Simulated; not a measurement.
Isoelectronic series with 1 electrons, each ion in its NIST ground configuration. All-electron calculation, scalar-relativistic Kohn-Sham, LDA (Slater exchange, Perdew-Wang correlation), spin-polarised, spherical densities, finite nucleus; open shells are filled with parallel spins first (spin-orbit coupling, left out, can overturn this in heavy ions); Fermi nuclear charge, rms radius of each element as measured or else 0.836 A^(1/3) + 0.57 fm. Program: a radial shooting solver on a logarithmic mesh with Libxc functionals. Total energies (hartree) and mean radii <r> (bohr):

ion     configuration  E (hartree)    1s up
H                 1s1     -0.47872    1.581
F8+               1s1    -40.19297   0.1676
Cl16+             1s1   -144.35979  0.08810
Mn24+             1s1   -314.08544  0.05948
As32+             1s1   -551.20229  0.04465
Nb40+             1s1   -858.38263  0.03553
In48+             1s1  -1239.29477  0.02930
La56+             1s1   -1698.8438  0.02476
Tb64+             1s1   -2243.5212  0.02126
Ta72+             1s1   -2881.8976  0.01847
Tl80+             1s1   -3625.5448  0.01616
Ac88+             1s1   -4490.0214  0.01419
Bk96+             1s1   -5497.1744  0.01248
Db104+            1s1   -6678.0511  0.01095

Timing: 14 timed runs behind this took 0.01 to 0.03 s of wall time each (median 0.02 s), on one thread (processor not recorded).
